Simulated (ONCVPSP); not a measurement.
Scattering properties, ONCV potential for lanthanum (La)

ONCVPSP 4.0.1 input, shortened (lines: element, Z, core and valence counts, functional; n l f; lmax; l rc ep ncon nbas qcut; lloc lpopt rc5 dvloc0; l nproj debl; icmod fcfact rcfact), PBEsol, fully relativistic:

```
  La 57.00    8    4  -116133      upf
    1    0    2.00
    2    0    2.00
    2    1    6.00
    3    0    2.00
    3    1    6.00
    3    2   10.00
    4    0    2.00
    4    1    6.00
    4    2   10.00
    5    0    2.00
    5    1    6.00
    5    2    1.00
    3
    0    1.85    0.00    4    8    2.80
    1    2.25    0.00    4    7    7.50
    2    1.25    0.00    3    8   14.50
    3    1.95    0.10    4    8    6.60
    4    5    1.05    1.00
    0    1    3.30
    1    2    0.80
    2    2    1.20
    3    1    0.90
    2    0.35    0.60
```

Open shells are filled in proportion to 2j + 1.

In the p channel the program set the typed energies aside and used -1.254, 0.250 Ha (j = l + 1/2; the other j can differ). In the f channel the program set the typed energies aside and used -0.621 Ha (j = l + 1/2; the other j can differ).

The phase is arctan(r·R′/R) of the radial function R(r), unwrapped; energies in Ha, scanned from -6 to 5 Ha. A pole is an energy at which the radial function vanishes at the test radius. The pseudo phase is shifted by a multiple of π to meet the all-electron one at the reference energy, and phase errors are pseudo minus all-electron; the curves can meet again beyond the range given. Levels narrower than the energy grid can be missing from the lists of poles.

| channel | radius (bohr) | reference energy (Ha) | poles, all-electron | poles, pseudo | unbroken range about the reference energy with phases within 0.05 rad | phase error 1 Ha above the reference energy (rad) |
| --- | --- | --- | --- | --- | --- | --- |
| s | 1.88 | -1.89 | -0.66 | -0.76, 3.15 | below -0.1 | -0.011 |
| p3/2 | 2.29 | -1.25 | -0.60, 4.79 | -0.60, 4.76 | the whole range | -0.000 |
| p1/2 | 2.29 | -1.35 | -0.78, 4.49 | -0.78, 4.51 | below 0.8 | -0.000 |
| d5/2 | 1.27 | -0.53 | -3.46 | -3.46 | the whole range | +0.000 |
| d3/2 | 1.27 | -0.54 | -3.60 | -3.60 | the whole range | +0.000 |
| f7/2 | 1.98 | -0.62 | -0.39, 3.79 | -0.38 | -0.8 to -0.1 | +0.166 |
| f5/2 | 1.98 | -0.62 | -0.41, 3.77 | -0.39 | -0.8 to -0.1 | +0.172 |

Note: ghosts flagged at negative energy: s at -211.1 eV; GHOST(+) flagged for p3/2 at 0.85 eV, p1/2 at 23.4 eV. A true bound ghost makes a file unfit for plane-wave use.

Phases in the f5/2 channel:

| E (Ha) | all-electron | pseudo |
| --- | --- | --- |
| -5.96 | 1.395 | 1.395 |
| -5.40 | 1.384 | 1.383 |
| -4.84 | 1.371 | 1.370 |
| -4.28 | 1.354 | 1.354 |
| -3.72 | 1.333 | 1.333 |
| -3.16 | 1.305 | 1.306 |
| -2.60 | 1.263 | 1.266 |
| -2.04 | 1.194 | 1.201 |
| -1.48 | 1.040 | 1.058 |
| -0.92 | 0.135 | 0.193 |
| -0.36 | -1.617 | -1.600 |
| 0.20 | -1.991 | -1.884 |
| 0.76 | -2.639 | -2.148 |
| 1.32 | -3.876 | -2.676 |
| 1.88 | -4.359 | -3.588 |
| 2.44 | -4.533 | -4.134 |
| 3.00 | -4.627 | -4.364 |
| 3.56 | -4.691 | -4.481 |
| 4.12 | -4.746 | -4.552 |
| 4.68 | -4.804 | -4.601 |

Cost: the ONCVPSP run behind this needed 5 s on one thread (processor not recorded).
